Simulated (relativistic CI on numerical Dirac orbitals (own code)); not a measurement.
## Energy levels of U LXXXVI

Computed by Dirac-Coulomb-Breit CI, orbitals from a KLI potential per configuration, model QED (radiative potential, 1s self-energy scaled to tabulated hydrogen-like ionisation energies), unscaled Slater integrals (own radial code, finite nucleus).

Configuration list (outside the closed core 1s2): 2s²2p³, 2s2p⁴, 2p⁵, 2s²2p²3s, 2s²2p²3p, 2p⁴3s, 2s²2p²3d, 2p⁴3p, 2p⁴3d, 2s2p³3s, 2s2p³3p, 2s2p³3d, 2s²2p²4s, 2s²2p²4p, 2s²2p²4d, 2s²2p²4f, 2s²2p3s², 2s²2p3s3p, 2s²2p3s3d, 2s²2p²5s, 2s²2p3p², 2s²2p²5p, 2s²2p²5d, 2s²2p²5f, 2s²2p²5g, 2s2p³4s, 2s²2p3p3d, 2s2p³4p, 2s2p²3s², 2s2p³4d, 2s²2p3d², 2s2p³4f, 2s2p²3s3p, 2s2p²3s3d, 2s2p²3p², 2s2p²3p3d. Levels of other configurations are missing.

```
No.  Configuration  Term    J   E (eV)   %  Next component (%)  Landé g     jj configuration (%)
 41       2s²2p²3p   ⁴S°  3/2  18827.9  35              28 ²D°    1.413  2p1/2 2p3/2 3p3/2 (100)
 42       2s²2p²3p   ²D°  5/2  18836.4  68              15 ²F°    1.152  2p1/2 2p3/2 3p3/2 (100)
 43       2s²2p²3p   ²P°  1/2  18870.1  88               8 ⁴D°    0.584  2p1/2 2p3/2 3p3/2 (100)
 44       2s²2p²3d    ⁴F  5/2  18915.5  51               39 ²F    0.935  2p1/2 2p3/2 3d3/2 (100)
 45       2s²2p²3d    ⁴F  3/2  18916.1  43               26 ²P    0.912  2p1/2 2p3/2 3d3/2 (100)
 46       2s²2p²3d    ⁴D  1/2  18926.7  77               16 ²P    0.276  2p1/2 2p3/2 3d3/2 (100)
 47       2s²2p²3d    ²G  7/2  18932.1  57               25 ²F    0.971  2p1/2 2p3/2 3d3/2 (100)
 48       2s²2p²3d    ²D  5/2  18950.7  38               32 ²F    1.096  2p1/2 2p3/2 3d3/2 (100)
 49       2s²2p²3d    ²D  3/2  18956.7  48               24 ²P    1.077  2p1/2 2p3/2 3d3/2 (100)
 50       2s²2p²3d    ²P  1/2  18970.7  40               30 ⁴P    1.502  2p1/2 2p3/2 3d3/2 (100)
 51       2s²2p²3d    ⁴D  7/2  19178.7  44               35 ⁴F    1.290   2p1/2 2p3/2 3d5/2 (93)
 52       2s²2p²3d    ²G  9/2  19199.6  66               34 ⁴F    1.146  2p1/2 2p3/2 3d5/2 (100)
 53       2s²2p²3d    ²P  3/2  19203.1  43               23 ⁴P    1.313   2p1/2 2p3/2 3d5/2 (96)
 54       2s²2p²3d    ²F  5/2  19206.8  44               17 ⁴D    1.104  2p1/2 2p3/2 3d5/2 (100)
 55       2s²2p²3d    ²D  5/2  19222.6  51               31 ⁴P    1.262   2p1/2 2p3/2 3d5/2 (95)
 56       2s²2p²3d    ²F  7/2  19229.4  43       18 2s2p³3p ⁴D    1.209   2p1/2 2p3/2 3d5/2 (64)
 57        2s2p³3p    ⁴D  7/2  19239.3  29      29 2s²2p²3d ²F    1.285      2s 2p3/2 3p3/2 (58)
 58       2s²2p²3d    ²D  3/2  19242.4  36               13 ²P    1.134   2p1/2 2p3/2 3d5/2 (62)
 59       2s²2p²3d    ²P  1/2  19250.8  55               38 ²S    1.256   2p1/2 2p3/2 3d5/2 (99)
 60       2s²2p²3d    ²D  3/2  19252.2  23       19 2s2p³3p ²P    1.259      2s 2p3/2 3p3/2 (59)
 61        2s2p³3p    ⁴P  5/2  19273.7  36               28 ²D    1.369      2s 2p3/2 3p3/2 (96)
 62        2s2p³3p    ²P  1/2  19279.0  41               26 ⁴P    1.336     2s 2p3/2 3p3/2 (100)
 63        2s2p³3d   ⁴D°  5/2  19363.4  30              19 ⁴F°    1.203     2s 2p3/2 3d3/2 (100)
 64        2s2p³3p    ²D  5/2  19365.0  34               29 ⁴P    1.246      2s 2p3/2 3p3/2 (99)
 65        2s2p³3d   ⁴D°  3/2  19371.8  30              20 ⁶D°    1.297     2s 2p3/2 3d3/2 (100)
 66        2s2p³3d   ²F°  7/2  19373.6  28              22 ⁴F°    1.173      2s 2p3/2 3d3/2 (99)
 67        2s2p³3d   ⁴P°  1/2  19380.6  47              23 ⁶D°    2.113     2s 2p3/2 3d3/2 (100)
 68        2s2p³3p    ²P  3/2  19390.3  38               22 ²D    1.214      2s 2p3/2 3p3/2 (99)
 69        2s2p³3p    ⁴P  1/2  19392.1  34               28 ²P    1.726      2s 2p3/2 3p3/2 (92)
 70       2s²2p²4s    ⁴P  1/2  19468.3  42               30 ²S    1.969          2p1/2^2 4s (93)
```

Energies count from the lowest computed level; ° marks odd parity. Filled j subshells are mostly left out of the jj labels.

The mean weight of the leading LS term, summed over parents, in these 30 levels is 45 %, and that of the leading jj configuration (from the same eigenvectors) 93 %, so the LS labels are nominal.

At this charge energies of transitions that change n are usually good to better than 1 %, and those within a shell (Δn = 0) to a few per cent.

LS names give the leading component of a level, which can be under half, so a name can repeat, a term be missing and a line seem to break the LS rules.

Time and hardware: the run behind this took 3.9 s (wall time) on one thread (processor not recorded).
